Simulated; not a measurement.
```yaml
crystal:
  periodic: [false, false, false]
  atoms:
    - {symbol: C, position_ang: [-2.895529, -1.245692, -1.061242]}
    - {symbol: O, position_ang: [-2.451500, -0.108297, -0.379489]}
    - {symbol: B, position_ang: [-1.171363, -0.214810, 0.296135]}
    - {symbol: O, position_ang: [-0.936017, -1.392543, 1.089241]}
    - {symbol: C, position_ang: [-1.771214, -1.543740, 2.211631]}
    - {symbol: O, position_ang: [-0.882653, 0.982529, 1.037510]}
    - {symbol: C, position_ang: [-1.111744, 2.232512, 0.439273]}
    - {symbol: O, position_ang: [-0.156750, -0.368569, -0.926675]}
    - {symbol: C, position_ang: [1.103596, -0.077392, -0.779301]}
    - {symbol: C, position_ang: [1.880076, 0.177956, -1.962303]}
    - {symbol: C, position_ang: [3.222626, 0.508471, -1.869143]}
    - {symbol: C, position_ang: [3.817478, 0.585794, -0.589350]}
    - {symbol: F, position_ang: [5.112123, 0.907715, -0.502889]}
    - {symbol: C, position_ang: [3.095678, 0.323593, 0.590356]}
    - {symbol: C, position_ang: [1.748981, -0.009555, 0.508110]}
    - {symbol: H, position_ang: [-3.905580, -1.059497, -1.480490]}
    - {symbol: H, position_ang: [-2.203113, -1.503571, -1.900247]}
    - {symbol: H, position_ang: [-2.927332, -2.146851, -0.403989]}
    - {symbol: H, position_ang: [-2.853339, -1.568648, 1.936112]}
    - {symbol: H, position_ang: [-1.522523, -2.495255, 2.726595]}
    - {symbol: H, position_ang: [-1.644405, -0.703875, 2.934431]}
    - {symbol: H, position_ang: [-0.437405, 2.420244, -0.432118]}
    - {symbol: H, position_ang: [-0.931918, 3.032415, 1.187803]}
    - {symbol: H, position_ang: [-2.157088, 2.323613, 0.066716]}
    - {symbol: H, position_ang: [1.367538, 0.112186, -2.932705]}
    - {symbol: H, position_ang: [3.836386, 0.716224, -2.757710]}
    - {symbol: H, position_ang: [3.617674, 0.374756, 1.556939]}
    - {symbol: H, position_ang: [1.157309, -0.259715, 1.396816]}
basis:
  gaussian: {orbitals: def2-TZVPD, initial_orbitals: start.molden}
magnetization: {spin_polarized: true, initial_magnetization: 1}
hamiltonian: {xc: pbe0, dispersion: d4}
scf: {omitted_lower_state_checks: [starts]}
output: {orbitals: {seedname: orbitals}}
```

The file start.molden holds the orbitals of an earlier run on this structure, at another level or in another basis.

```sh
$ dft run in.yaml --threads 4 --pin off --events-out ev --progress --plain --max-ram 6963MiB
```

Q: Does this run fit into the memory that it is given?

A: No. It has 687 basis functions, and the program plans for 15 GiB where 7 GiB are given.

Run time: the PBE0-D4/def2-TZVPD single point behind this (28 atoms in its input) lasted 4.4 s of wall time on 4 threads of Arm Neoverse V1. The host was shared, so the time is rough. The program was a development build.
